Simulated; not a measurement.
Relaxation of C$_{2}$H$_{6}$BNS (11 atoms, charge 0, multiplicity 1), to a largest force component of 0.015 eV/Å in at most 40 steps.

Method: RKS B3LYP/def2-SVP.

```xyz
11
Properties=species:S:1:pos:R:3
B -1.430 -0.174 0.225
C 0.081 0.154 0.047
N 0.938 -0.163 1.148
C 0.773 0.052 -1.281
S 0.478 1.778 -0.726
H -1.937 -0.288 1.286
H -2.165 -0.118 -0.725
H 0.914 -1.168 1.359
H 0.638 0.372 2.047
H 1.766 -0.273 -1.267
H 0.009 -0.228 -2.093
```

Problem. Where does it end, and by what steps?

Solution. It converged. After 20 steps the energy has fallen by 1.378 eV; H8 moved furthest, 1.05 Å. Joined: B1–S5.

```csv
step,energy less start (eV),largest force component (eV/Å),accepted
0,0.0000,4.066,yes
1,-0.3048,1.427,yes
2,-0.4713,0.606,yes
3,-0.5487,0.507,yes
4,-0.6393,0.604,yes
5,-0.7653,0.657,yes
6,-0.8819,1.258,yes
7,-0.8552,2.149,no
8,-0.9640,1.126,yes
9,-1.0649,1.130,yes
10,-1.1952,0.853,yes
11,-1.1292,2.136,no
12,-1.2790,1.176,yes
13,-1.3528,0.316,yes
14,-1.3298,1.963,no
15,-1.3694,0.163,yes
16,-1.3680,0.627,no
17,-1.3760,0.054,yes
18,-1.3772,0.073,yes
19,-1.3780,0.025,yes
20,-1.3781,0.011,yes
```

```xyz
11
Properties=species:S:1:pos:R:3
B -1.410 0.299 0.109
C 0.059 -0.279 0.151
N 0.787 -0.572 1.223
C 0.674 0.003 -1.161
S -0.152 1.645 -0.841
H -1.880 0.672 1.165
H -2.160 -0.173 -0.718
H 1.801 -0.632 1.190
H 0.355 -0.529 2.140
H 1.773 0.024 -1.223
H 0.219 -0.516 -2.015
```

Whether the end is a true minimum wasn't checked by a vibrational analysis.

Run time: 37 s on 2 threads of INTEL(R) XEON(R) PLATINUM 8581C CPU @ 2.30GHz (Emerald Rapids), on a shared host, peak memory 0.24 GiB.
